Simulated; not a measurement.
Gas-phase electronic energies from the program, PBE0-D4/def2-TZVP geometries. CCSD(T)/CBS adds triple-zeta CCSD(T) − MP2 to the extrapolated MP2 energy (def2 sets, frozen cores). DFT in def2-TZVPP. For Ga outer-core shells are correlated without core-valence functions, which leaves a few kJ/mol of doubt a bond. Scalar relativity is left out up to krypton. Each species was taken in one conformer, which may not be the lowest.

Consider the formal exchange of groups at a Zn–Ga bond: `CO[CH2][GaH][ZnH]` + `O[SiH2][SiH3]` → `O[SiH2][SiH2][ZnH]` + `CO[CH2][GaH2]`.

```
             level  ΔE (kJ/mol)
RPA@PBE/def2-TZVPP         14.5
     CCSD/def2-SVP         13.3
```

(1) What does CCSD(T)/CBS give? (Best estimate.)

Largest T1 diagnostic among the species: 0.014.

## Answers

(1) Computed: +17.1 kJ/mol. The listed levels differ from it by -2.6, -3.8 kJ/mol.

Leaving LDA and LC-ωPBE aside and taking each functional with its dispersion term where it has one, the values, not all of them listed here, spread over 15.3 kJ/mol, from B97M-V to BLYP-D4.

Wall times of runs on species here: PBE0-D4/def2-TZVP vibrational analysis (3 runs), 80 s to 3 min each. They ran on 2 to 4 threads of AMD EPYC 7R13 or Arm Neoverse V1. Shared hosts; development build.
